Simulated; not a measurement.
Program: an electronic-structure code. Geometries: PBE0-D4/def2-TZVP. ΔE: electronic, gas phase. CCSD(T)/CBS adds triple-zeta CCSD(T) − MP2 to the extrapolated MP2 energy (def2 sets, frozen cores). This one scheme is used for every species. DFT in def2-TZVPP. For Ge outer-core shells are correlated without core-valence functions, which leaves a few kJ/mol of doubt a bond. Scalar relativity is left out up to krypton. Each species was taken in one conformer, which may not be the lowest.

Reaction (formal hydrolysis of a Ge–C bond): `[CH3][Ge]([F])([F])[F]` + H₂O → `[OH][Ge]([F])([F])[F]` + CH₄

```tsv
level	ΔE (kJ/mol)
ωB97M-V	-24.8
SCS-MP2/def2-TZVPP	-33.0
```

What does CCSD(T)/CBS give? (An estimate is asked.)

The calculation gave: -19.6 kJ/mol. The listed levels differ from it by -5.2, -13.4 kJ/mol.

Largest T1 diagnostic among the species: 0.012.

Leaving LDA and LC-ωPBE aside and taking each functional with its dispersion term where it has one, the values, not all of them listed here, spread over 14.3 kJ/mol, from B97M-V to PBE-D4. LDA lies +3.1 kJ/mol from PBE without D4. At CCSD(T), def2-SVP lies −21.8 kJ/mol from the extrapolated value and def2-TZVPP −9.4 kJ/mol.

CCSD(T)/CBS has its own doubt, a few kJ/mol and more with outer-core shells, so smaller differences from it don't rank the levels.

Wall times of runs on species here (3 to 8 atoms): PBE-D4/def2-TZVPP single point (4 runs), 0.25 to 1.5 s each; CCSD(T)/def2-TZVPP single point (4 runs), 0.3 to 81 s each. They ran on 2 to 4 threads of AMD EPYC 9R45 or Arm Neoverse V1 (where recorded). Some hosts were shared, so the times are rough. The program was a development build.
